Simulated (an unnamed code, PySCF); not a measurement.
Al(F)(OH)2(OH2) (AlFH₄O₃), SMILES O.[OH][Al]([OH])[F] (of its parts, which are bonded in the computed structure), neutral, multiplicity 1. Atoms are numbered in the order given.

```xyz
9

Al     0.2193    -0.1497    -0.0650
F      1.3064     1.0943     0.2629
O      0.6933    -1.7520     0.2824
H      1.4753    -1.9742     0.7937
O     -0.9341     0.1040    -1.3263
H     -0.9723    -0.3828    -2.1524
O     -1.1636     0.5341     1.1723
H     -1.8429     0.6861     0.4832
H     -0.8819     1.4064     1.4935
```

Geometry: B3LYP-D3(BJ)/def2-SVP. The structure was generated by enumeration; whether it is a known compound was not checked. The values are those of a single conformer.

Two levels are set side by side: PBE-D3(BJ)/def2-SVP (unnamed code) and B3LYP-D3(BJ)/def2-SVP (unnamed code). Each level has its own optimised geometry; the coordinates shown are those of the second. Frequencies come from the Hessian of PySCF at each geometry. Differences are taken from unrounded values.

```csv
quantity,B3LYP-D3(BJ),PBE-D3(BJ),PBE-D3(BJ) minus B3LYP-D3(BJ)
mean bond length (Å),1.371,1.384,0.013
bond Al1–F2 (Å),1.684,1.693,0.009
bond Al1–O3 (Å),1.707,1.719,0.012
bond Al1–O5 (Å),1.728,1.750,0.022
bond Al1–O7 (Å),1.978,1.994,0.016
bond O3–H4 (Å),0.960,0.969,0.009
bond O5–H6 (Å),0.960,0.968,0.008
bond O7–H8 (Å),0.979,0.999,0.019
bond O7–H9 (Å),0.971,0.979,0.008
highest harmonic wavenumber (cm⁻¹),3943,3840,-103
mean harmonic wavenumber (cm⁻¹),1160,1130,-30
zero-point energy (kcal/mol),34.84,33.93,-0.91
```

GGA bonds tend to be longer and softer than those of functionals with exact exchange. Differences between two approximate levels are no errors against the true value.
